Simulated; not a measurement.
Species: As9+. Configuration: [Ne] 3s2 3p(1/2: 2, 3/2: 3) 3d(3/2: 4, 5/2: 3) (not the ground configuration). All-electron calculation, Dirac Kohn-Sham, PBE, spin-unpolarised, spherical densities, finite nucleus; Fermi nuclear charge, rms radius 4.0968 fm. Program: a radial shooting solver on a logarithmic mesh with Libxc functionals.

Unscreened Slater integrals over Kohn-Sham orbitals (eV). Large and small components are both included.

\begin{tabular}{lr}
integral & value \\ \hline
F0(3d5/2,3d5/2) & 43.181 \\
F2(3d5/2,3d5/2) & 21.233 \\
F4(3d5/2,3d5/2) & 13.482 \\
F0(3d5/2,3d3/2) & 43.281 \\
F2(3d5/2,3d3/2) & 21.272 \\
G2(3d5/2,3d3/2) & 21.229 \\
G4(3d5/2,3d3/2) & 13.479 \\
F0(3d5/2,3p3/2) & 42.383 \\
F2(3d5/2,3p3/2) & 20.611 \\
G1(3d5/2,3p3/2) & 24.437 \\
G3(3d5/2,3p3/2) & 15.425 \\
F0(3d5/2,3p1/2) & 42.713 \\
G3(3d5/2,3p1/2) & 15.610 \\
F0(3d3/2,3d3/2) & 43.381 \\
F2(3d3/2,3d3/2) & 21.311 \\
F0(3d3/2,3p3/2) & 42.473 \\
F2(3d3/2,3p3/2) & 20.626 \\
G1(3d3/2,3p3/2) & 24.414 \\
G3(3d3/2,3p3/2) & 15.412 \\
F0(3d3/2,3p1/2) & 42.805 \\
G1(3d3/2,3p1/2) & 24.813 \\
F0(3p3/2,3p3/2) & 42.107 \\
F2(3p3/2,3p3/2) & 21.253 \\
F0(3p3/2,3p1/2) & 42.413 \\
G2(3p3/2,3p1/2) & 21.364 \\
F0(3p1/2,3p1/2) & 42.727 \\
\end{tabular}

The calculation behind this took 0.14 s of wall time on one thread (processor not recorded).
